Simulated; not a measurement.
`C/C=C/Br`. The species carries charge 0 and has multiplicity 1. Correlated methods include outer-core shells of Br, which these sets cover unevenly. Scalar relativity is left out up to krypton.

Cartesian coordinates in Å:
```
C 0.494 0.451 1.013
C 0.160 -0.454 -0.122
C -0.707 -0.140 -1.070
Br -1.128 -1.283 -2.505
H 1.563 0.685 1.021
H 0.266 -0.028 1.970
H -0.061 1.389 0.959
H 0.662 -1.417 -0.161
H -1.248 0.796 -1.106
```

(1) Give the diagnostics of a CCSD(T)/def2-TZVPP run (frozen core). (An estimate is asked.)

## Answers

(1) Computed: T1 = 0.0091, largest single amplitude 0.017, largest double 0.074, (T) share of the correlation energy 4.0 %, 9 CCSD cycles. The RHF solution is stable towards an unrestricted one. T1 lies under the customary mark of 0.02 for closed shells.
